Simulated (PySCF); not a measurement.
Ga2(mu-Cl)2(Me)4 (C4H12Cl2Ga2), SMILES [CH3][Ga]([Cl])[CH3].[CH3][Ga]([CH3])[Cl] (of the two monomers; the molecule is their bridged dimer), neutral, multiplicity 1. Atoms are numbered in the order given.

```xyz
20

Ga     1.6975     0.0000    -0.0015
Ga    -1.6975     0.0000    -0.0015
Cl     0.0000    -1.6934     0.0110
C      2.4454     0.0000     1.8035
H      3.0693     0.8924     1.9642
H      1.6360     0.0000     2.5472
H      3.0693    -0.8924     1.9642
C      2.4170     0.0000    -1.8181
H      3.0383     0.8924    -1.9887
H      3.0383    -0.8924    -1.9887
H      1.5962     0.0000    -2.5492
Cl     0.0000     1.6934     0.0110
C     -2.4454     0.0000     1.8035
H     -3.0693     0.8924     1.9642
H     -3.0693    -0.8924     1.9642
H     -1.6360     0.0000     2.5472
C     -2.4170     0.0000    -1.8181
H     -3.0383     0.8924    -1.9887
H     -1.5962     0.0000    -2.5492
H     -3.0383    -0.8924    -1.9887
```
Charge 0, spin multiplicity 1.

Coordinates come from a PBE0-D3(BJ)/def2-SVP optimisation. The isomer is the one that the SMILES or the coordinates give; other isomers of the formula were not compared.

Calculation: PBE/def2-SVP (PySCF).

ESP charges are fitted to the potential on shells at 1.4 to 2.0 van der Waals radii. Atomic charges (e):

```csv
atom,meta-Löwdin,ESP fit,IAO,Löwdin,Mulliken
Ga1,0.52,0.68,0.71,0.02,?
Ga2,0.52,0.68,0.71,0.02,?
Cl3,-0.21,-0.27,-0.23,0.15,?
C4,-0.51,-0.69,-0.70,-0.23,?
H5,0.12,0.17,0.15,0.05,?
H6,0.12,0.15,0.15,0.05,?
H7,0.12,0.17,0.15,0.05,?
C8,-0.51,-0.70,-0.70,-0.23,?
H9,0.12,0.17,0.15,0.05,?
H10,0.12,0.17,0.15,0.05,?
H11,0.12,0.15,0.15,0.05,?
Cl12,-0.21,-0.27,-0.23,0.15,?
C13,-0.51,-0.69,-0.70,-0.23,?
H14,0.12,0.17,0.15,0.05,?
H15,0.12,0.17,0.15,0.05,?
H16,0.12,0.15,0.15,0.05,?
C17,-0.51,-0.70,-0.70,-0.23,?
H18,0.12,0.17,0.15,0.05,?
H19,0.12,0.15,0.15,0.05,?
H20,0.12,0.17,0.15,0.05,?
```

Problem. What belongs in the gaps? (Estimate from the structure and the level; the computed values follow.)

Solution. 
- Ga1, Mulliken: 0.35
- Ga2, Mulliken: 0.35
- Cl3, Mulliken: -0.27
- C4, Mulliken: -0.22
- H5, Mulliken: 0.06
- H6, Mulliken: 0.06
- H7, Mulliken: 0.06
- C8, Mulliken: -0.22
- H9, Mulliken: 0.06
- H10, Mulliken: 0.06
- H11, Mulliken: 0.06
- Cl12, Mulliken: -0.27
- C13, Mulliken: -0.22
- H14, Mulliken: 0.06
- H15, Mulliken: 0.06
- H16, Mulliken: 0.06
- C17, Mulliken: -0.22
- H18, Mulliken: 0.06
- H19, Mulliken: 0.06
- H20, Mulliken: 0.06
